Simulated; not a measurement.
## What each rung costs, and what it gives

Saddle point of CH8OSi2, closed shell (CH₈OSi₂ ([CH3][SiH]([OH])[SiH3]) → CH₆Si₂ ([CH2][SiH][SiH3]) + H₂O; bonds formed: O2–H4; bonds broken: Si1–O2, C3–H4), PBE0-D4/def2-TZVP structure:

```
atom    x (Å)    y (Å)    z (Å)
 Si1  -0.2634   0.3118  -0.4869
  O2   0.3424   1.4387   0.9846
  C3   1.3510   0.3254  -1.1720
  H4   1.2065   1.3439   0.3800
  H5  -1.3187   1.2270  -1.0083
 Si6  -1.0915  -1.5347   0.6739
  H7   0.0258   2.3533   1.0097
  H8   1.5724   0.9435  -2.0383
  H9   1.9765  -0.5592  -1.0954
 H10  -1.9685  -1.1363   1.8082
 H11   0.0513  -2.3280   1.1992
 H12  -1.8838  -2.3856  -0.2545
```

Barriers are electronic and count from the start structure reached by relaxing down the imaginary mode.

Basis: as named in each row; cores frozen in the correlated methods. B3LYP uses VWN-RPA correlation. Extrapolation: Hartree–Fock as exp(−7.88 √X), correlation as X^−2.97.

Times are rough, for one single point on 4 threads of a shared host (Arm Neoverse V2).

The estimate by CCSD(T) at an estimated basis limit (MP2 extrapolated from triple and quadruple zeta, plus CCSD(T) − MP2 in triple zeta) is 304.1 kJ/mol.

| method | basis | time (s) | barrier (kJ/mol) | method less estimate |
| --- | --- | --- | --- | --- |
| HF | STO-3G | under 1 | 470.1 | 165.9 |
| PBE-D4 | STO-3G | under 1 | 303.3 | -0.9 |
| SPW92 | def2-SVP | under 1 | 247.6 | -56.5 |
| B3LYP-D4 | 6-31G | under 1 | 271.3 | -32.8 |
| PBE-D4 | def2-SVP | under 1 | 262.4 | -41.7 |
| PBE0-D4 | def2-SVP | under 1 | 285.8 | -18.4 |
| SPW92 | def2-TZVPP | 1 | 256.8 | -47.4 |
| PBE-D4 | def2-TZVPP | 2 | 271.2 | -32.9 |
| BLYP-D4 | def2-TZVPP | 2 | 281.1 | -23.0 |
| BHLYP-D4 | def2-TZVPP | 2 | 324.7 | 20.5 |
| B3LYP-D4 | def2-TZVPP | 3 | 299.2 | -5.0 |
| PBE0-D4 | def2-TZVPP | 3 | 294.2 | -9.9 |
| CAM-B3LYP-D4 | def2-TZVPP | 3 | 308.9 | 4.8 |
| CCSD(T) | def2-SVP | 4 | 303.6 | -0.6 |
| wB97M-V | def2-SVP | 4 | 289.9 | -14.2 |
| r2SCAN0-D4 | def2-TZVPP | 4 | 307.2 | 3.0 |
| r2SCAN-D4 | def2-TZVPP | 4 | 294.0 | -10.2 |
| B2PLYP | def2-TZVPP | 6 | 303.1 | -1.1 |
| PBE-QIDH | def2-TZVPP | 6 | 308.3 | 4.1 |
| RPA on PBE | def2-TZVPP | 6 | 301.9 | -2.3 |
| wB97X-V | def2-TZVPP | 7 | 312.0 | 7.8 |
| wB97M-V | def2-TZVPP | 8 | 299.9 | -4.3 |
| B97M-V | def2-TZVPP | 9 | 302.8 | -1.4 |
| MP2 | def2-QZVPP | 23 | 301.7 | -2.4 |
| CCSD(T) | def2-TZVPP | 120 | 304.6 | 0.5 |

All methods are single points on the PBE0-D4 structures.

No T1 diagnostic of these runs exceeds 0.015.

Labels in which every atom is bracketed show which atoms are joined, not bond orders.
